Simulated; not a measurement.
Consider the cleavage of the Si–B bond: `COB(C)[SiH3]` + `[OH][Zn][O][SiH3]` → `[SiH3][O][Zn][O][SiH3]` + `CBOC`.

Program: an electronic-structure code. Geometries: PBE0-D4/def2-TZVP. ΔE: electronic, gas phase. CCSD(T)/CBS is the MP2 limit (def2-TZVPP, def2-QZVPP) plus CCSD(T) − MP2 in def2-TZVPP, frozen cores. Functionals use def2-TZVPP. B3LYP here is the variant with VWN-RPA as its local correlation; programs differ in this. HSE06 is defined as in plane-wave codes. Scalar relativity is left out up to krypton. One conformer a species, not always the lowest.

`COB(C)[SiH3]`:

Cartesian coordinates in Å:
```
C 0.463 0.086 -2.065
O -0.622 0.062 -1.166
B -0.506 -0.001 0.177
C -1.831 -0.015 1.012
Si 1.314 -0.074 1.118
H 0.372 -0.758 -2.752
H 1.427 0.023 -1.550
H 0.427 1.013 -2.640
H -1.846 0.821 1.720
H -2.728 0.035 0.390
H -1.882 -0.917 1.633
H 2.132 -1.247 0.688
H 1.141 -0.168 2.594
H 2.138 1.141 0.841
```

`[OH][Zn][O][SiH3]`:

Cartesian coordinates in Å:
```
O 3.152 0.504 0.644
Zn 1.473 0.441 0.114
O -0.140 0.418 -0.577
Si -1.585 -0.312 -0.467
H 3.277 0.587 1.591
H -2.474 0.196 -1.545
H -1.467 -1.793 -0.609
H -2.236 -0.040 0.848
```

`[SiH3][O][Zn][O][SiH3]`:

Cartesian coordinates in Å:
```
Si 2.424 0.805 -1.739
O 1.492 1.134 -0.448
Zn 0.181 0.497 0.519
O -1.095 -0.040 1.590
Si -2.465 -0.916 1.623
H 3.276 -0.396 -1.502
H 3.306 1.970 -2.009
H 1.599 0.538 -2.953
H -2.225 -2.317 1.172
H -2.987 -0.947 3.014
H -3.507 -0.329 0.733
```

`CBOC`:

```xyz
11

C     0.880   -1.454    0.884
B    -0.112   -0.528    0.115
O     0.226    0.754   -0.128
C    -0.626    1.640   -0.821
H     1.802   -0.950    1.181
H     0.400   -1.865    1.779
H     1.139   -2.322    0.268
H    -1.185   -0.922   -0.275
H    -0.848    2.495   -0.178
H    -1.561    1.151   -1.109
H    -0.115    2.000   -1.716
```

| level | ΔE (kJ/mol) | difference from CCSD(T)/CBS |
| --- | --- | --- |
| LDA (SPW92) | -101.4 | 30.9 |
| r2SCAN-D4 | -124.0 | 8.3 |
| B3LYP-D4 | -129.5 | 2.8 |
| CAM-B3LYP-D4 | -137.2 | -4.9 |
| revPBE | -107.6 | 24.7 |
| HSE06 | -118.5 | 13.8 |
| LC-ωPBE | -126.6 | 5.7 |
| HF/def2-SVP | -171.1 | -38.8 |
| MP2/def2-TZVPP | -139.1 | -6.8 |
| CCSD/def2-TZVPP | -138.1 | -5.8 |
| CCSD(T)/CBS | -132.3 | 0 |

Largest T1 diagnostic among the species: 0.016.

Leaving LDA and LC-ωPBE aside and taking each functional with its dispersion term where it has one, the values, not all of them listed here, spread over 44.7 kJ/mol, from BHLYP-D4 to revPBE-D4. LDA lies +4.3 kJ/mol from PBE without D4. The D4 term adds +5.6 kJ/mol with B3LYP and +3.2 kJ/mol with PBE0; it sums over pairs of atoms, weighted by their polarisabilities, and B3LYP, whose exchange is more repulsive, gets the larger term. From r2SCAN to r2SCAN0 (25 % exact exchange), in def2-TZVPP and without D4, ΔE moves by −7.3 kJ/mol.

CCSD(T)/CBS has its own doubt, a few kJ/mol, so smaller differences from it don't rank the levels.

Wall times of runs on species here (8 to 14 atoms): LC-wPBE/def2-TZVPP single point (3 runs), 1.6 to 9 s each on 2 to 4 threads, plus one NVIDIA H100 GPU for one of the runs; PBE-D4/def2-TZVPP single point (4 runs), 1.6 to 7.5 s each on 2 to 4 threads, plus one NVIDIA H100 GPU for one of the runs; CAM-B3LYP-D4/def2-TZVPP single point (4 runs), 2.3 to 7.5 s each on 2 to 4 threads, plus one NVIDIA H100 GPU for one of the runs; B3LYP-D4/def2-TZVPP single point (4 runs), 3 to 6.5 s each on 2 to 4 threads, plus one NVIDIA H100 GPU for one of the runs; PBE0-D4/def2-TZVP relaxation (4 runs), 13 to 67 s each on 2 to 4 threads, plus one NVIDIA H100 GPU for one of the runs; CCSD(T)/def2-TZVPP single point (2 runs), 2.3 to 2.6 min each on 2 to 4 threads. They ran on various AMD EPYC, Arm Neoverse and Intel Xeon processors (where recorded). Some hosts and some GPUs were shared, and the program was a development build.
